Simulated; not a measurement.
`F[SiH](Cl)C#[C][GeH3]` → `FC#[C][GeH3]` + `[SiH]Cl`  (silylene formation by 1,1-elimination)

Computed with an electronic-structure code on PBE0-D4/def2-TZVP structures; ΔE is electronic, products minus reactants. CBS: MP2 limit from def2 TZ/QZ plus the TZ coupled-cluster correction, frozen cores. This one scheme is used for every species. DFT in def2-TZVPP. B3LYP here is the variant with VWN-RPA as its local correlation; programs differ in this. For Ge outer-core shells are correlated without core-valence functions, which leaves a few kJ/mol of doubt a bond. Scalar relativity is left out up to krypton.

```csv
level,ΔE (kJ/mol),difference from CCSD(T)/CBS
LDA (SPW92),491.8,-25.8
BLYP-D4,475.2,-42.4
PBE0-D4,497.3,-20.3
B3LYP-D4,493.4,-24.2
r2SCANh-D4,520.6,3.0
BHLYP-D4,516.6,-1.0
PBE,467.7,-49.9
revPBE,453.8,-63.8
BLYP,456.3,-61.3
r2SCAN,515.6,-2.0
B3LYP,478.7,-38.9
r2SCANh,517.8,0.2
HF/def2-TZVPP,504.2,-13.4
MP2/def2-TZVPP,536.3,18.7
SCS-MP2/def2-QZVPP,530.2,12.6
CCSD/CBS(def2),516.1,-1.5
CCSD(T)/CBS,517.6,0
```

Largest T1 diagnostic among the species: 0.013.

The D4 term adds +14.7 kJ/mol with B3LYP and +8.2 kJ/mol with PBE0; it sums over pairs of atoms, weighted by their polarisabilities, and B3LYP, whose exchange is more repulsive, gets the larger term. From PBE to PBE0 (25 % exact exchange), in def2-TZVPP and without D4, ΔE moves by +21.5 kJ/mol. At CCSD(T), def2-SVP lies −54.5 kJ/mol from the extrapolated value and def2-TZVPP −11.2 kJ/mol.

CCSD(T)/CBS has its own doubt, a few kJ/mol and more with outer-core shells, so smaller differences from it don't rank the levels.

Wall times of runs on species here (3 to 10 atoms): BLYP-D4/def2-TZVPP single point (3 runs), 1.1 to 5.5 s each on 2 threads; PBE0-D4/def2-TZVP vibrational analysis (3 runs), 11 s to 1.7 min each on 2 threads, plus one NVIDIA H100 GPU for one of the runs. The processor was Intel Xeon 6975P-C (where recorded). Some hosts and some GPUs were shared, and the program was a development build.
